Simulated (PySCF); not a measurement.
C₄H₁₀N, charge -1, singlet, at a GFN2-xTB geometry (a state made from the parent by changing its charge) (in this run its highest filled SCF level lies above zero, so its values depend strongly on the basis, on diffuse functions most of all). Base run: MP2/STO-3G run with PySCF.

The PySCF input:
```python
from pyscf import gto, scf, mp

mol = gto.Mole()
mol.atom = '''
    C     0.154408    1.181348   -0.962394
    C     0.067786    0.031551    0.151986
    C     0.560231   -1.277119   -0.633036
    C    -1.434429   -0.178067    0.438282
    N     0.711184    0.297127    1.341587
    H    -0.425936    0.940500   -1.857763
    H    -0.219907    2.112659   -0.538843
    H     1.195018    1.332534   -1.251145
    H     0.481680   -2.137543    0.030551
    H    -0.028041   -1.469941   -1.534839
    H     1.606556   -1.160558   -0.917148
    H    -1.556650   -1.005022    1.134766
    H    -1.840957    0.717309    0.904028
    H    -1.995772   -0.392996   -0.474367
    H     1.717748    0.436896    1.144629
'''
mol.basis = 'sto-3g'
mol.charge = -1
mol.spin = 0
mol.verbose = 3
mol.build()

mf = scf.RHF(mol)
mf.kernel()

pt = mp.MP2(mf, frozen=5)
pt.kernel()
print('E(MP2) = %.10f' % pt.e_tot)
mf.analyze()
```

Each row names what was changed in the base input (with any setting that the change needs).

| change | basis functions | E (Eh) | MP2 correlation (Eh) | SCF-reference HOMO (eV) | SCF-reference HOMO-LUMO gap (eV) | core-seconds (rough) |
|---|---|---|---|---|---|---|
| base | 35 | -209.18078 | -0.24610 | 3.57 | 18.88 | 1 |
| basis = 6-31G | 65 | -212.03551 | -0.49015 | -0.97 | 11.50 | 2 |
| basis = 3-21G | 65 | -210.92622 | -0.48115 | -0.45 | 12.02 | 2 |
| basis = pcseg-0 | 65 | -211.51611 | -0.49223 | -0.96 | 10.46 | 1 |
| basis = def2-SV(P) | 90 | -212.14751 | -0.69094 | -1.17 | 10.12 | 4 |
| basis = 6-31G* | 90 | -212.33297 | -0.69826 | -0.99 | 11.63 | 3 |
| basis = 6-31+G* | 110 | -212.38117 | -0.71993 | -1.71 | 7.09 | 6 |
| basis = cc-pVDZ | 120 | -212.42780 | -0.77164 | -1.11 | 10.36 | 10 |
| basis = pc-1 | 120 | -212.37027 | -0.77247 | -1.38 | 10.09 | 9 |
| basis = pcseg-1 | 120 | -212.36783 | -0.77282 | -1.38 | 9.95 | 10 |
| basis = 6-31G** | 120 | -212.41938 | -0.76592 | -1.01 | 11.63 | 10 |
| basis = def2-SVP | 120 | -212.25634 | -0.76863 | -1.16 | 10.11 | 9 |
| basis = 6-311G** | 150 | -212.52028 | -0.81850 | -1.32 | 9.71 | 20 |

Totals compare only among sets that treat the same electrons; sets with core potentials leave the core out.
